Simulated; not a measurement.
`[OH][GeH2][CH2]Cl` + CH₄ → `[CH3][GeH2][CH2]Cl` + H₂O  (formal exchange of groups at a Ge–O bond)

Isolated molecules relaxed with PBE0-D4/def2-TZVP; ΔE leaves out vibrations. CCSD(T)/CBS is the MP2 limit (def2-TZVPP, def2-QZVPP) plus CCSD(T) − MP2 in def2-TZVPP, frozen cores. This one scheme is used for every species. Functionals use def2-TZVPP. B3LYP here is the variant with VWN-RPA as its local correlation; programs differ in this. For Ge outer-core shells are correlated without core-valence functions, which leaves a few kJ/mol of doubt a bond. Scalar relativity is left out up to krypton. Each species was taken in one conformer, which may not be the lowest.

| level | ΔE (kJ/mol) | difference from CCSD(T)/CBS |
| --- | --- | --- |
| PBE0-D4 | 39.7 | 0.3 |
| ωB97M-V | 44.7 | 5.3 |
| PBE0 | 41.7 | 2.3 |
| B3LYP | 51.2 | 11.8 |
| HF/def2-TZVPP | 58.2 | 18.8 |
| MP2/def2-TZVPP | 41.4 | 2.0 |
| CCSD/def2-TZVPP | 42.7 | 3.3 |
| CCSD(T)/def2-TZVPP | 42.2 | 2.8 |
| MP2/def2-QZVPP | 40.0 | 0.6 |
| HF/CBS(def2) | 58.8 | 19.4 |
| CCSD(T)/CBS | 39.4 | 0 |

Largest T1 diagnostic among the species: 0.011.

In def2-TZVPP, CCSD(T) changes the Hartree–Fock value by −16.0 kJ/mol (the triples alone add −0.6 kJ/mol) and MP2 changes it by −16.7 kJ/mol. The D4 term adds −3.4 kJ/mol with B3LYP and −2.0 kJ/mol with PBE0; it sums over pairs of atoms, weighted by their polarisabilities, and B3LYP, whose exchange is more repulsive, gets the larger term.

CCSD(T)/CBS has its own doubt, a few kJ/mol and more with outer-core shells, so smaller differences from it don't rank the levels.

Wall times of runs on species here (3 to 11 atoms): B97M-V/def2-TZVPP single point (3 runs), 0.55 to 10 s each; PBE0-D4/def2-TZVP vibrational analysis (3 runs), 0.8 s to 2 min each; PBE0-D4/def2-TZVP relaxation (4 runs), 0.8 to 61 s each; CCSD(T)/def2-TZVPP single point (4 runs), 0.3 s to 3.2 min each. They ran on 2 to 4 threads of Arm Neoverse V1 (where recorded). Some hosts were shared, so the times are rough. The program was a development build.
